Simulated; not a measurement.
Rg, configuration [Rn] 5f14 6d10 7s1 (a chosen configuration; the ground configuration is not known). All-electron calculation, Dirac Kohn-Sham, PBE, spin-unpolarised, spherical densities, finite nucleus; Fermi nuclear charge, rms radius 6.05 fm (estimated from 0.836 A^(1/3) + 0.57 fm). Program: a radial shooting solver on a logarithmic mesh with Libxc functionals.

Normalised radial functions P(r) = r R(r) (large component), r in bohr:

```
   r/bohr * 5f5/2 (the largest magnitude, 1.28, reaches the edge; | marks zero)
0.0009876                             *
 0.001349                             *
 0.001843                             *
 0.002518                             *
  0.00344                             *
   0.0047                             *
 0.006421                             *
 0.008772                             *
  0.01198                             *
  0.01637                             *
  0.02237                             *
  0.03056                             |*
  0.04174                             |*
  0.05703                             |  *
  0.07791                             |     *
   0.1064                             |          *
   0.1454                             |              *
   0.1986                             |              *
   0.2714                             |    *
   0.3708                  *          |
   0.5065    *                        |
    0.692  *                          |
   0.9453          *                  |
    1.291                    *        |
    1.764                          *  |
     2.41                            *|
    3.293                             *
    4.499                             *
    6.146                             *
    8.396                             *
```

5f5/2: eigenvalue -65.516 eV, 1 radial node at r = 0.303 bohr, <r> = 0.723 bohr, 90 % of the charge inside 1.09 bohr.

Cost: the run behind this needed 0.28 s on one thread (processor not recorded).
